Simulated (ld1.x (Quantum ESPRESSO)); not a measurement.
**potassium (K): RRKJ pseudisation with LDA (PZ), fully relativistic reference atom.**

```
Element                 : potassium (K)
Generator               : ld1.x (Quantum ESPRESSO) 7.5
Type                    : norm-conserving RRKJ (Kleinman–Bylander form)
Functional              : LDA (PZ)
Relativity              : fully relativistic
Frozen core             : [Ne]
Valence charge          : 9
Reference configuration : 3s2 3p6 4s0.75 4p0.25
Partial waves           : 3s (bound): rc 1.75 bohr; 3p (bound): rc 1.70 bohr; 3d channel at 0.2 Ry: rc 1.65 bohr
Local potential         : the d channel
Core correction         : Bessel-smoothed model core, default radius (core density twice the valence density)
rho0                    : 0.01
```

Open shells are filled in proportion to 2j + 1 (rel_dist='average').

Occupied shells without a wave of their own: 4p, 4s. They enter only through the test configuration that unscreens the potential, and ld1.x also counts them in the model core charge.

Calculated quality:

* Cutoffs needed: 40 Ry and 50 Ry (the cutoffs (Ry, on a coarse ladder) from which the occupation-weighted sum of valence levels, in a spherical-Bessel basis at the reference potential, stays within 10 and 1 mRy of its value at 400 Ry)
* Ghost test: no extra level below or beside the all-electron valence levels (s, p1/2, p3/2, d3/2, d5/2, f tested) (spherical-Bessel basis up to 400 Ry, 20 bohr box)
* Largest excitation error: -242 meV (all-electron minus pseudo) for 3s2 3p6 4s0 4p0, out of 6 test configurations

ld1.x takes every shell without a wave as core, so the model core holds the 4p, 4s electrons as well and exchange and correlation see them twice. This cancels in the reference configuration, but the file is broken for other ones, and its errors say nothing about a proper core correction.

Generation and tests took about 1.3 s on one core of a shared server CPU.
